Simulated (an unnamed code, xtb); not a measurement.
One start relaxed at several levels (xtb for GFN2-xTB, else the unnamed code in def2-TZVP; the unnamed code runs restricted): C2H6Cl2Si2 (intended: SMILES Cl[C@H]1[SiH2]C[Si@@H]1Cl), positions of C2 and Cl6 exchanged.

```xyz
12

Cl    -2.5275    -0.6112    -0.5452
C      1.2795    -2.1054     1.7023
Si     0.1175     0.6524    -1.2255
C      0.7976     0.9035     0.4958
Si    -0.0750    -0.5915     1.1950
Cl    -0.7637    -0.8363    -0.5222
H     -0.4381    -1.7893    -0.9875
H      1.1662     0.2728    -2.1832
H     -0.8045     1.7279    -1.6201
H      0.4325     1.8466     0.9517
H      1.9013     0.7963     0.5268
H     -1.0858    -0.2658     2.2121
```
Charge 0, spin multiplicity 1.

Bonds are judged by distance (1.2 times the sum of covalent radii, 1.32 for bridging hydrogen, 1.5 where pieces are held stiffly; atoms across a flat four-ring of two O, N, S or halogen bridges, and doubly bridged s-block atoms, are not joined).

```json
[
 {"level": "GFN2-xTB", "first stationary point": "very flat minimum (lowest mode 12 cm⁻¹; its symmetry is not resolved)", "lowering from it (kcal/mol)": "0.0", "final structure": "complex of C2H5ClSi2 + ClH (closest contact Cl···H 3.3 Å)", "point group": "C1", "Cl–Si bonds (Å)": "2.036", "C–Cl bonds (Å)": "-", "C–Si bonds (Å)": "1.701 to 1.905", "lowest mode (cm⁻¹)": "12", "rough cost (core-s, shared machine)": "-"},
 {"level": "PBE", "first stationary point": "very flat minimum (lowest mode 17 cm⁻¹; its symmetry is not resolved)", "lowering from it (kcal/mol)": "0.0", "final structure": "Cl/C=[SiH]\\C[SiH2]Cl", "point group": "C1", "Cl–Si bonds (Å)": "2.076", "C–Cl bonds (Å)": "1.738", "C–Si bonds (Å)": "1.727 to 1.880", "lowest mode (cm⁻¹)": "17", "rough cost (core-s, shared machine)": "1000"},
 {"level": "PBE0", "first stationary point": "very flat minimum (lowest mode 18 cm⁻¹; its symmetry is not resolved)", "lowering from it (kcal/mol)": "0.0", "final structure": "Cl/C=[SiH]\\C[SiH2]Cl", "point group": "C1", "Cl–Si bonds (Å)": "?", "C–Cl bonds (Å)": "?", "C–Si bonds (Å)": "?", "lowest mode (cm⁻¹)": "18", "rough cost (core-s, shared machine)": "2000"}
]
```

**Question.** Estimate the withheld PBE0 entries.

**Answer.** 
- PBE0, Cl–Si bonds (Å): 2.061
- PBE0, C–Cl bonds (Å): 1.727
- PBE0, C–Si bonds (Å): 1.710 to 1.867

GFN2-xTB: Another start of this set ends 66.2 kcal/mol lower at this level (the intended structure, SMILES Cl[C@H]1[SiH2]C[Si@@H]1Cl; C1).
GFN2-xTB: Distances between the pieces and their soft modes are only loosely converged.
PBE: Another start of this set ends 29.0 kcal/mol lower at this level (the intended four-ring, its cross-ring Si···Si contact short enough to count as a bond by the distance rule; C1).
PBE0: Another start of this set ends 32.4 kcal/mol lower at this level (the intended four-ring, with the same short cross-ring Si···Si contact; C1).
